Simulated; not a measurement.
Species: Ds. Configuration: [Rn] 5f14 6d9 7s1 (a chosen configuration; the ground configuration is not known). Calculated with a radial shooting solver on a logarithmic mesh with Libxc functionals: Dirac Kohn-Sham, LDA (Slater exchange, Perdew-Wang correlation), spin-unpolarised, spherical densities, finite nucleus; open shells fill j = l - 1/2 first; Fermi nuclear charge, rms radius 6.05 fm (estimated from 0.836 A^(1/3) + 0.57 fm).

Radial electron density D(r) = 4 pi r^2 rho(r):

r (bohr),D(r) (e/bohr)
0.001004,65.86
0.001168,76.61
0.001371,89.15
0.001596,102.1
0.001873,116.8
0.00218,131.2
0.002559,146.5
0.002979,160.6
0.003496,174.0
0.004102,185.0
0.004776,192.4
0.005604,196.1
0.006524,195.3
0.007656,190.3
0.008913,182.6
0.01046,173.6
0.01218,166.8
0.01429,164.8
0.01664,169.8
0.01952,182.6
0.02273,199.0
0.02667,214.8
0.0313,222.0
0.03644,217.2
0.04276,202.3
0.04978,187.9
0.05841,184.4
0.068,196.6
0.0798,216.7
0.0929,224.9
0.109,209.3
0.1269,179.2
0.1489,156.4
0.1748,159.1
0.2035,172.6
0.2388,169.3
0.278,138.9
0.3262,97.72
0.3798,74.21
0.4457,70.05
0.5188,70.86
0.6088,63.92
0.7088,50.91
0.8318,37.31
0.9683,27.69
1.136,20.49
1.333,14.99
1.552,10.83
1.822,7.436
2.121,5.023
2.489,3.155
2.897,1.890
3.4,0.9956
3.958,0.4803
4.645,0.1917
5.407,0.06780
6.346,0.01862
7.387,0.004420
8.669,0.0007622

D(r) has 5 maxima, at r = 0.00588, 0.0318, 0.0914, 0.217, 0.498 bohr, and minima at 0.0138, 0.0557, 0.159, 0.428 bohr, inside which lie 2.23, 10.56, 30.42, 63.51 electrons.

Time and hardware: the run behind this took 0.2 s on one thread of Arm Neoverse V2. The host was shared with other jobs.
